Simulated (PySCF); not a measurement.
## How the method moves the HOMO and LUMO of `C=[CH][AlH2-][O+](C)C`

Compound: C₄H₁₁AlO.
Numbering: `[CH2:1]=[CH:2][AlH2-:3][O+:4]([CH3:5])[CH3:6]` (hydrogens: H7, H8 on C1; H9 on C2; H10, H11 on Al3; H12, H13, H14 on C5; H15, H16, H17 on C6)

Geometry (PBE0-D3(BJ)/def2-SVP, Å), atoms numbered from 1 in this order:
```
atom  x, y, z in Å
C1     2.902   -0.521   -0.212
C2     2.010    0.399   -0.617
Al3    0.608    1.101    0.577
O4    -1.012    0.144   -0.130
C5    -0.956   -1.268   -0.274
C6    -2.304    0.651    0.159
H7     3.704   -0.908   -0.855
H8     2.880   -0.933    0.807
H9     2.132    0.753   -1.653
H10    0.645    0.493    2.066
H11    0.060    2.595    0.375
H12   -1.618   -1.580   -1.096
H13   -1.259   -1.761    0.664
H14    0.084   -1.524   -0.512
H15   -2.673    0.247    1.117
H16   -2.214    1.742    0.226
H17   -2.997    0.381   -0.653
```

Basis pcSseg-1 throughout (PySCF), one geometry. The structure is a single PBE0-D3(BJ)/def2-SVP conformer in the gas phase; no vibrational or solvent corrections.

**Question.** How do the orbital energies, the gap and the dipole change with the method?

**Answer.** 
```csv
method,kind,HOMO (eV),LUMO (eV),gap (eV),μ (D),SCF cycles
BLYP,GGA,-5.88,-0.88,5.00,4.93,15
OPBE,GGA,-5.95,-0.91,5.04,4.90,16
B97-D,GGA,-5.99,-0.91,5.09,4.99,16
PBE,GGA,-5.99,-1.07,4.92,4.89,16
LDA,LDA,-6.06,-1.33,4.73,4.88,15
BP86,GGA,-6.10,-1.15,4.95,4.94,15
KT2,GGA,-6.10,-1.13,4.97,4.82,16
KT3,GGA,-6.11,-0.99,5.12,4.85,16
B97-2,global hybrid,-7.03,-0.10,6.93,5.03,14
B3LYP,global hybrid,-7.05,-0.27,6.77,5.02,13
PBE0,global hybrid,-7.28,-0.10,7.18,5.01,14
mPW1PW91,global hybrid,-7.31,-0.10,7.21,5.03,14
HF,Hartree–Fock,-9.56,3.27,12.83,5.30,11
```

The HOMO spans 3.69 eV, from BLYP down to HF, and the gap runs from 4.73 eV (LDA) to 12.83 eV (HF). Over the methods BLYP (0 %), OPBE (0 %), B97-D (0 %), PBE (0 %), LDA (0 %), BP86 (0 %), KT2 (0 %), KT3 (0 %), B97-2 (21 %), B3LYP (20 %), PBE0 (25 %), mPW1PW91 (25 %), HF (100 %), a straight line through the gap against the share of exact exchange rises by 0.79 eV for each 10 % (correlation coefficient 0.998). The dipole ranges from 4.82 D (KT2) to 5.30 D (HF). This basis has no diffuse functions.

The vertical ΔSCF ionisation energy at wB97X-D/def2-SVPD is 9.36 eV; −ε(HOMO) comes closest to it with HF (9.56 eV).

Run times: 14 timed runs behind this (inputs of 17 atoms) needed 5.8 s to 5.2 min of wall time each (median 19 s), on one thread (processor not recorded). Among them: HF/pcSseg-1 NMR shielding, 5.8 s; mPW1PW91/pcSseg-1 NMR shielding, 13 s; BP86/pcSseg-1 NMR shielding, 18 s; OPBE/pcSseg-1 NMR shielding, 19 s; KT3/pcSseg-1 NMR shielding, 22 s; TDDFT wB97X-D/def2-SVPD, 5.2 min. This isn't a like-for-like benchmark.
